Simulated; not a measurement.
The barium ion Ba20+, configuration [Kr] (the NIST ground configuration). Calculated with a radial shooting solver on a logarithmic mesh with Libxc functionals: scalar-relativistic Kohn-Sham, PBEsol, spin-polarised, spherical densities, finite nucleus; Fermi nuclear charge, rms radius 4.8378 fm.

Normalised radial functions P(r) = r R(r), r in bohr:

```
   r/bohr * 3p, o 4s, + 4p (the largest magnitude, 1.96, reaches the edge; | marks zero, & curves that meet)
0.0008982                             &o
 0.001298                             &o
 0.001875                             & o
 0.002709                             &  o
 0.003914                             +* o
 0.005656                             +*  o
 0.008171                             |+*  o
  0.01181                             | +* o
  0.01706                             |  + o*
  0.02465                             | o  +   *
  0.03561                            o|      +     *
  0.05145                       o     |       +       *
  0.07434                     o       |      +      *
   0.1074                         o   |+  *
   0.1552                *    +       |     o
   0.2242  *              +           |            o
    0.324    *                      + | o
   0.4681             o   *           |              +
   0.6763         o                *  |                   +
   0.9771                    o        *         +
    1.412                            o* +
     2.04                             &
```

3p: eigenvalue -1565.9 eV, 1 radial node at r = 0.118 bohr, <r> = 0.287 bohr, 90 % of the charge inside 0.430 bohr. 4s: eigenvalue -704.98 eV, 3 radial nodes at r = 0.0316, 0.126, 0.340 bohr, <r> = 0.624 bohr, 90 % of the charge inside 0.884 bohr. 4p: eigenvalue -636.33 eV, 2 radial nodes at r = 0.112, 0.340 bohr, <r> = 0.645 bohr, 90 % of the charge inside 0.922 bohr.

The calculation behind this took 0.15 s of wall time on one thread (processor not recorded).
